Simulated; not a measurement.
Intended: C₇H₈O, charge -1, doublet, geometry from GFN2-xTB (a state made from the parent by changing its charge; the spin is typed, not shown lowest) (a gas-phase anion, which may not be bound at this level), R2SCAN/6-31G run with an electronic-structure code.

The input:
Input:
```yaml
crystal:
  periodic: [false, false, false]
  atoms:
    - {symbol: C, position_ang: [-2.85244637, 0.12104586, 0.40364234]}
    - {symbol: C, position_ang: [-1.35653744, 0.04384248, 0.19780971]}
    - {symbol: C, position_ang: [-0.51317418, 0.69714256, 1.07399337]}
    - {symbol: C, position_ang: [0.92427427, 0.64301766, 0.86077453]}
    - {symbol: C, position_ang: [1.40476273, -0.06894844, -0.22366714]}
    - {symbol: O, position_ang: [2.79780312, -0.12966404, -0.44173020]}
    - {symbol: C, position_ang: [0.57900027, -0.72601675, -1.10521236]}
    - {symbol: C, position_ang: [-0.85612172, -0.66557300, -0.88207204]}
    - {symbol: H, position_ang: [-3.33705407, -0.81257766, 0.11131366]}
    - {symbol: H, position_ang: [-3.09489473, 0.32359776, 1.44835031]}
    - {symbol: H, position_ang: [-3.28751045, 0.92314510, -0.20134839]}
    - {symbol: H, position_ang: [-0.89948791, 1.25305374, 1.92222612]}
    - {symbol: H, position_ang: [1.59857798, 1.15407491, 1.54432546]}
    - {symbol: H, position_ang: [3.19369358, 0.38431560, 0.27066129]}
    - {symbol: H, position_ang: [0.98402782, -1.27492021, -1.94397149]}
    - {symbol: H, position_ang: [-1.05478204, -0.82003281, -1.08824820]}
basis:
  gaussian:
    orbitals: 6-31G
hamiltonian:
  xc: r2scan
total_charge: -1
magnetization: {spin_polarized: true, initial_magnetization: 1}
```

Output, abridged:

```
Functional definition: r2SCAN
1219 factors; integrals over basis functions are off by at most 2.1e-4 eV
mean field evaluation 1: about -9329.6717 eV, gradient 5.7e1 eV
mean field evaluation 2: about -9249.1943 eV, gradient 1.2e2 eV
mean field evaluation 4: about -9345.2328 eV, gradient 1.8e1 eV
mean field evaluation 8: about -9346.7516 eV, gradient 4.2e-1 eV
mean field evaluation 16: about -9346.7353 eV, gradient 2.1e-3 eV
mean field -9346.73528613 eV, -343.4861863206 hartree, gradient 7.5e-5 eV, S^2 0.763179; 1 other end points of the search recorded, 0 dependent functions left out
reference -9346.73529456 eV, -343.4861866302 hartree; 30, 29 occupied and 58, 59 virtual orbitals, 1219 factors
Total energy: -9346.73529456 eV, -343.4861866302 hartree
```

Q: Diagnose this run.

A: Two atoms were placed far too close. The run ends without an error, but with the wrong result: -343.48619 Eh against -346.42313 Eh for the correct input (2.94 Eh). Mend: move them back to a bonding distance.
Input:
```diff
-    - {symbol: H, position_ang: [-1.05478204, -0.82003281, -1.08824820]}
+    - {symbol: H, position_ang: [-1.51832279, -1.18043904, -1.56932591]}
 basis:
```
